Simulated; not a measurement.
One change: `C[O][Sn]([CH3])([SH])[Cl]` becomes `C[O][SnH]([SH])[Cl]`.

PBE0-D4/def2-TZVP geometries, multiplicity 1. Each molecule was computed in one conformer, which needn't be the lowest.

Elements past krypton have def2 core potentials.

```
                                        property  `C[O][Sn]([CH3])([SH])[Cl]`
              HOMO energy (PBE0/def2-TZVPP) / eV                        -7.73
size of the dipole moment (B3LYP/def2-TZVPP) / D                         2.59
             LUMO energy (B3LYP/def2-TZVPP) / eV                        -1.52
              LUMO energy (PBE0/def2-TZVPP) / eV                        -1.22
             HOMO–LUMO gap (PBE/def2-TZVPP) / eV                         4.21
           HOMO energy (ωB97M-V/def2-TZVPP) / eV                        -9.96
```

**Question.** What does the change do to each property? (Estimate.)

**Answer.** The calculation gave: 
```json
{"property": "HOMO energy (PBE0/def2-TZVPP) / eV", "`C[O][SnH]([SH])[Cl]`": "-7.93", "shift": "-0.20"}
{"property": "size of the dipole moment (B3LYP/def2-TZVPP) / D", "`C[O][SnH]([SH])[Cl]`": "0.78", "shift": "-1.81"}
{"property": "LUMO energy (B3LYP/def2-TZVPP) / eV", "`C[O][SnH]([SH])[Cl]`": "-1.82", "shift": "-0.30"}
{"property": "LUMO energy (PBE0/def2-TZVPP) / eV", "`C[O][SnH]([SH])[Cl]`": "-1.52", "shift": "-0.30"}
{"property": "HOMO–LUMO gap (PBE/def2-TZVPP) / eV", "`C[O][SnH]([SH])[Cl]`": "4.11", "shift": "-0.10"}
{"property": "HOMO energy (ωB97M-V/def2-TZVPP) / eV", "`C[O][SnH]([SH])[Cl]`": "-10.16", "shift": "-0.20"}
```

With PBE0 the HOMO falls by 0.20 eV and the LUMO falls by 0.30 eV, so the gap narrows by about 0.10 eV. PBE moves the HOMO by -0.19 eV and ωB97M-V by -0.20 eV. Dipoles are sizes alone; their direction can turn.

B3LYP here is the variant with VWN-RPA as its local correlation; programs differ in this.

Positive LUMOs are unbound, so they and the gaps depend on the basis.

Wall times of runs on species here (10 to 13 atoms): PBE0-D4/def2-TZVPP single point (2 runs), 2.8 to 6 s each on 2 to 4 threads, plus one NVIDIA H100 GPU for one of the runs; B97M-V/def2-TZVPP single point, 5.5 s on 4 threads; PBE0-D4/def2-TZVP relaxation (2 runs), 37 s to 2.7 min each on 2 to 4 threads, plus one NVIDIA H100 GPU for one of the runs; PBE0-D4/def2-TZVP vibrational analysis, 2.4 min on 4 threads. The processor was AMD EPYC 7R13 (where recorded). Some hosts and some GPUs were shared, so the times are rough. The program was a development build.
